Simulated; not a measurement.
Two isomers of C2H6AlN: A = `[CH3][AlH][CH]=N`, B = `C[N]1[CH2][AlH]1`.

Gas-phase electronic energies from the program, PBE0-D4/def2-TZVP geometries. CCSD(T)/CBS is the MP2 limit (def2-TZVPP, def2-QZVPP) plus CCSD(T) − MP2 in def2-TZVPP, frozen cores. DFT in def2-TZVPP. B3LYP here is the variant with VWN-RPA as its local correlation; programs differ in this. One conformer a species, not always the lowest.

Task: Which isomer does CCSD(T)/CBS put lower? Give the gap. (An estimate is asked.)

Result: the program gave: A, by 58.3 kJ/mol.

Task: Give E(B) − E(A) in kJ/mol with B2PLYP, B3LYP-D4, LDA (SPW92), PBE-D4, MP2/def2-TZVPP, HF/def2-TZVPP, CCSD/def2-TZVPP. (Best estimate.)

Result: The calculation gave: B2PLYP 57.9, B3LYP-D4 59.6, LDA (SPW92) 10.4, PBE-D4 43.1, MP2/def2-TZVPP 46.7, HF/def2-TZVPP 86.8, CCSD/def2-TZVPP 62.5. None reverses the order clearly.

Task: Does the order hold for the free energy at 298.15 K (harmonic terms from PBE0-D4)? (Best estimate.)

Result: the program gave: Yes: G(B) − G(A) = +77.0 kJ/mol, for one conformer each. Modes under 60 cm⁻¹, often nearly free rotors, make the harmonic entropy too high.

Largest T1 diagnostic: 0.015.

In def2-TZVPP, CCSD(T) changes the Hartree–Fock value by −26.6 kJ/mol (the triples alone add −2.3 kJ/mol) and MP2 changes it by −40.1 kJ/mol. Leaving LDA and LC-ωPBE aside and taking each functional with its dispersion term where it has one, the values, not all of them listed here, spread over 18.9 kJ/mol, from PBE-D4 to BHLYP-D4. LDA lies −34.1 kJ/mol from PBE without D4.

Wall times of runs on species here (10 atoms): LC-wPBE/def2-TZVPP single point (2 runs), 2.5 to 2.8 s each; PBE0-D4/def2-TZVPP single point (2 runs), 2.6 to 2.9 s each; BHLYP-D4/def2-TZVPP single point (2 runs), 2.7 to 3.1 s each; MP2/def2-QZVPP single point (2 runs), 20 to 21 s each; PBE0-D4/def2-TZVP relaxation (2 runs), 29 to 63 s each; PBE0-D4/def2-TZVP vibrational analysis (2 runs), 2 to 2.3 min each. They ran on 2 threads of Arm Neoverse V2. The hosts were shared, and the program was a development build.
